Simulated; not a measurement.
Reactions of `C[O][Hf]1234([F])([N](C)C)[CH]5[CH]1[CH]2[CH]3[CH]54`.

Gas-phase electronic energies from the program, PBE0-D4/def2-TZVP geometries. CCSD(T)/CBS is the MP2 limit (def2-TZVPP, def2-QZVPP) plus CCSD(T) − MP2 in def2-TZVPP, frozen cores. This one scheme is used for every species. Elements past krypton have def2 core potentials. For Hf outer-core shells are correlated without core-valence functions, which leaves a few kJ/mol of doubt a bond. One conformer a species, not always the lowest. Close contacts that the SMILES don't draw, and that count in the energies: H···Hf 2.67 Å in `C[O][Hf]1234([F])([N](C)C)[C@H]5[C@@H]1[C@@H]2[C@@H]3[C@H]54`.

Problem. Order these by ΔE at CCSD(T)/CBS, lowest first. (Best estimate.)
A. `C[O][Hf]1234([F])([N](C)C)[C@H]5[C@@H]1[C@@H]2[C@@H]3[C@H]54` + HCl → `C[O][Hf]1234([Cl])([N](C)C)[C@H]5[C@@H]1[C@@H]2[C@@H]3[C@H]54` + H–F
B. `C[O][Hf]1234([F])([N](C)C)[C@H]5[C@@H]1[C@@H]2[C@@H]3[C@H]54` + CH₄ → `C[O][Hf]1234([CH3])([N](C)C)[C@H]5[C@@H]1[C@@H]2[C@@H]3[C@H]54` + H–F
C. `C[O][Hf]1234([F])([N](C)C)[C@H]5[C@@H]1[C@@H]2[C@@H]3[C@H]54` + `BN(C)[SiH2]Cl` → `C[O][Hf]1234([Cl])([N](C)C)[C@H]5[C@@H]1[C@@H]2[C@@H]3[C@H]54` + `BN(C)[SiH2]F`
D. `C[O][Hf]1234([F])([N](C)C)[C@H]5[C@@H]1[C@@H]2[C@@H]3[C@H]54` + H₂O → `C[O][Hf]1234([OH])([N](C)C)[C@H]5[C@@H]1[C@@H]2[C@@H]3[C@H]54` + H–F
E. `C[O][Hf]1234([F])([N](C)C)[C@H]5[C@@H]1[C@@H]2[C@@H]3[C@H]54` + NH₃ → `C[O][Hf]1234([NH2])([N](C)C)[C@H]5[C@@H]1[C@@H]2[C@@H]3[C@H]54` + H–F

Solution. C (-0.42 eV), A (-0.02 eV), D (+0.65 eV), E (+1.23 eV), B (+2.22 eV).

Largest T1 diagnostic: 0.014, for `C[O][Hf]1234([OH])([N](C)C)[C@H]5[C@@H]1[C@@H]2[C@@H]3[C@H]54`.

Wall-clock times of runs on species here (2 to 29 atoms): CCSD(T)/def2-QZVPP single point (5 runs), 0.75 to 10 s each on 2 threads; CCSD(T)/def2-TZVPP single point (12 runs), 0.25 s to 3.2 min each on 2 to 11 threads, plus one NVIDIA H100 GPU for 5 of the runs. They ran on various AMD EPYC, Arm Neoverse and Intel Xeon processors (where recorded). Some hosts were shared, so the times are rough. The program was a development build.
